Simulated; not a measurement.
Abstraction of Br: CH2Br2 + MgBr → CH2Br + MgBr2

Species: CH2Br2 (dibromomethane) `BrCBr`, singlet; MgBr, doublet; CH2Br `[CH2]Br`, doublet; MgBr2 `[Br][Mg][Br]`, singlet. A radical takes Br: the energy is the difference in strength between the C–Br bond broken and the Mg–Br bond made.

Shapes, held fixed at every level: PBE0-D4/def2-TZVP. Programs: an electronic-structure code. The zero-point and thermal change to 298 K, harmonic and unscaled (PBE0-D4/def2-TZVP), is -8.3 kJ/mol.

```csv
level,kind,ΔH(298 K) (kJ/mol),less CCSD(T)/def2-TZVPP,core time (sum over the molecules)
PBE-D4/def2-TZVPP,GGA,-108.1,+15.3,15 s
r2SCAN-D4/def2-TZVPP,meta-GGA,-139.0,-15.6,35 s
BHLYP-D4/def2-TZVPP,global hybrid,-141.4,-18.0,21 s
wB97X-V/def2-TZVPP,range-separated hybrid,-132.5,-9.1,56 s
CCSD/def2-SVP,coupled cluster or CI,-147.4,-24.0,–
CCSD/def2-TZVPP,coupled cluster or CI,-130.8,-7.4,–
CCSD(T)/def2-TZVPP,coupled cluster or CI,-123.4,0.0,95 s
```

The highest level, CCSD(T)/def2-TZVPP, gives ΔH(298 K) = -123.4 kJ/mol; the levels span -147.4 to -108.1. The column of differences is taken from that level and isn't an error. No measured value is set beside it here. Open shells run unrestricted unless RO is named. Relativity is left out for Br unless named. Correlated rows may include outer-core shells of Br, Mg, which these sets cover unevenly. Core time is wall time times threads, on shared x86 and Arm servers, and rough.

Cost: 28 timed runs behind this (inputs of 2 to 5 atoms) took 1 to 27 s of wall time each (median 3.1 s), on 2 to 4 threads of Arm Neoverse V1 (where recorded). Of these: PBE-D4/def2-TZVPP single point (4 runs), 1 to 1.9 s each; PBE0-D4/def2-TZVP vibrational analysis (4 runs), 9.5 to 27 s each. This isn't a like-for-like benchmark. Some hosts were shared, and the program was a development build.
